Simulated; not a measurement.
All-electron atom: Hf IV in [Xe] 4f14 6d1 (not the ground configuration).

Method: Dirac Kohn-Sham, SOGGA, spin-unpolarised, spherical densities, finite nucleus; open shells fill j = l - 1/2 first; Fermi nuclear charge, rms radius 5.347 fm; computed with a radial shooting solver on a logarithmic mesh with Libxc functionals.

Energy parts (Ry):
part                       energy
total                 -30176.5530
kinetic                33740.4475
electron-nucleus      -74981.7730
Hartree                11671.8441
exchange-correlation    -607.0716

Orbitals (lengths in bohr, moments of r in powers of bohr; r(90%) holds 90 % of the orbital's charge):
orbital  occ.  eigenvalue (Ry)      <r^2>      <r>  r(90%)       <r^4>
1s1/2       2        -4791.203  0.0004955  0.01900  0.0345   6.633e-07
2s1/2       2        -821.0036   0.007588  0.07980   0.125   0.0001003
2p1/2       2        -784.4698   0.005434  0.06613   0.110  0.00006072
2p3/2       4        -696.9241   0.006640  0.07386   0.120  0.00008646
3s1/2       2        -188.9614    0.04972   0.2083   0.306    0.003738
3p1/2       2        -172.7176    0.04573   0.1981   0.298    0.003315
3p3/2       4        -153.9578    0.05240   0.2125   0.318    0.004309
3d3/2       4        -126.3762    0.04081   0.1864   0.290    0.002956
3d5/2       6        -122.2829    0.04264   0.1908   0.296    0.003203
4s1/2       2        -40.03863     0.2480   0.4683   0.673     0.08952
4p1/2       2        -33.37840     0.2568   0.4747   0.691     0.09879
4p3/2       4        -29.08186     0.2935   0.5077   0.739      0.1290
4d3/2       4        -18.11696     0.3247   0.5288   0.795      0.1717
4d5/2       6        -17.33026     0.3389   0.5403   0.812      0.1871
5s1/2       2         -7.39588      1.423    1.126    1.62       2.971
5p1/2       2         -5.47979      1.739    1.241    1.81       4.577
5p3/2       4         -4.87912      2.015    1.336    1.94       6.139
4f5/2       6         -3.80068     0.5645   0.6644    1.12      0.8006
4f7/2       8         -3.67182     0.5855   0.6759    1.14      0.8679
6d3/2       1         -1.03477      22.24    4.465    6.30       687.1
6d5/2       0         -1.02284      22.71    4.512    6.37       716.5

The highest occupied level is 6d3/2 at -14.079 eV. Summed over all electrons, <r^2> = 51.08 bohr^2, which gives a Langevin (diamagnetic) susceptibility term of -40.5 x 10^-6 cm^3/mol. The density falls to 0.001 e/bohr^3 at r = 4.82 bohr.

Time and hardware: the calculation behind this took 0.38 s on one thread of Intel Xeon Platinum 8259CL. The host was shared with other jobs, which can slow a run.
